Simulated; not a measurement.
Reactions of BGaH₄O, SMILES `B[O][GaH2]`.

Gas-phase electronic energies from the program, PBE0-D4/def2-TZVP geometries. CBS: MP2 limit from def2 TZ/QZ plus the TZ coupled-cluster correction, frozen cores. This one scheme is used for every species. DFT in def2-TZVPP. For Ga outer-core shells are correlated without core-valence functions, which leaves a few kJ/mol of doubt a bond. Scalar relativity is left out up to krypton. One conformer a species, not always the lowest.

```
                                                                 reaction  B2PLYP (kJ/mol)  CCSD(T)/CBS(def2) (kJ/mol)
`B[O][GaH2]` + `C[SiH2][SiH2][AlH2]` → `[AlH2][SiH2][SiH2][GaH2]` + `BOC`              124                         120
                   `B[O][GaH2]` + `C=C(S)Cl` → `BSC(=C)Cl` + `[OH][GaH2]`               40                          33
                                 `B[O][GaH2]` + H₂O → `[OH][GaH2]` + `BO`               -9                          -7
                       `B[O][GaH2]` + fluoromethane → `[F][GaH2]` + `BOC`              -42                         -42
             `B[O][GaH2]` + `BN[SiH](C)C` → `C[SiH](C)[NH][GaH2]` + `BOB`               35                          25
                             `B[O][GaH2]` + CH₃NH₂ → `BNC` + `[OH][GaH2]`              -21                         -25
               `B[O][GaH2]` + `C#C[SiH2]O` → `BO[SiH2]C#C` + `[OH][GaH2]`                0                          -4
                       `B[O][GaH2]` + `CC1BO1` → `[GaH2][CH]1BO1` + `BOC`              131                         126
          `B[O][GaH2]` + `C[SiH2]S[SiH3]` → `C[SiH2]S[SiH2][GaH2]` + `BO`               56                          39
      `B[O][GaH2]` + `CO[CH2][AlH2]` → `[BH2][AlH][CH2]OC` + `[OH][GaH2]`              182                         169
```

Largest T1 diagnostic: 0.016, for `[GaH2][CH]1BO1`.

Wall times of runs on species here (3 to 15 atoms): PBE0-D4/def2-TZVPP single point (24 runs), 0.2 to 6.5 s each on 2 to 4 threads, plus one NVIDIA H100 GPU for 2 of the runs; PBE0-D4/def2-TZVP vibrational analysis (23 runs), 0.8 s to 4.5 min each on 2 to 4 threads, plus one NVIDIA H100 GPU for 2 of the runs. They ran on various AMD EPYC, Arm Neoverse and Intel Xeon processors (where recorded). Some hosts and some GPUs were shared, and the program was a development build.
